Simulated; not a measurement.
The numbers below are computed, except where a source is named.
All-electron atom: Pa19+ in [Xe] 4f14 5d4. Level of theory: non-relativistic Kohn-Sham, TPSS, spin-polarised, spherical densities, point nucleus; open shells are filled with parallel spins first (spin-orbit coupling, left out, can overturn this in heavy ions); meta-GGA in the generalised Kohn-Sham scheme; relativity is left out, which matters for an element this heavy (a radial shooting solver on a logarithmic mesh with Libxc functionals).

Normalised radial functions P(r) = r R(r), r in bohr:

```
   r/bohr * 4f down, o 5p down (the largest magnitude, 1.77, reaches the edge; | marks zero, & curves that meet)
 0.001611                             &
 0.001845                             &
 0.002097                             &
 0.002403                             &
 0.002753                             &
 0.003129                             &
 0.003585                             &
 0.004107                             &
 0.004705                             *o
 0.005348                             *o
 0.006127                             *o
 0.007019                             *o
 0.008042                             *o
  0.00914                             * o
  0.01047                             * o
    0.012                             *  o
  0.01374                             *  o
  0.01562                             *   o
   0.0179                             *   o
   0.0205                             *    o
   0.0233                             *    o
   0.0267                             *     o
  0.03059                             *     o
  0.03505                             *     o
  0.03983                             |*    o
  0.04563                             |*   o
  0.05228                             |*  o
   0.0599                             | &
  0.06808                             o  *
  0.07799                          o  |   *
  0.08936                       o     |     *
   0.1016                     o       |       *
   0.1164                    o        |         *
   0.1333                     o       |            *
   0.1527                       o     |                *
   0.1736                           o |                   *
   0.1989                             |  o                   *
   0.2278                             |       o                *
    0.261                             |           o              *
   0.2967                             |            o             *
   0.3399                             |          o              *
   0.3894                             |     o                 *
   0.4461                           o |                   *
   0.5071                   o         |               *
   0.5809            o                |           *
   0.6656        o                    |       *
   0.7564        o                    |    *
   0.8667          o                  |  *
   0.9929              o              | *
    1.138                   o         |*
    1.293                       o     *
    1.481                          o  *
    1.697                            o*
    1.944                             &
     2.21                             &
    2.532                             &
```

4f down: eigenvalue -765.43 eV, 0 radial nodes, <r> = 0.352 bohr, 90 % of the charge inside 0.541 bohr. 5p down: eigenvalue -532.22 eV, 3 radial nodes at r = 0.0667, 0.185, 0.431 bohr, <r> = 0.758 bohr, 90 % of the charge inside 1.06 bohr.

Time and hardware: the calculation behind this took 0.29 s (wall time) on one thread (processor not recorded).
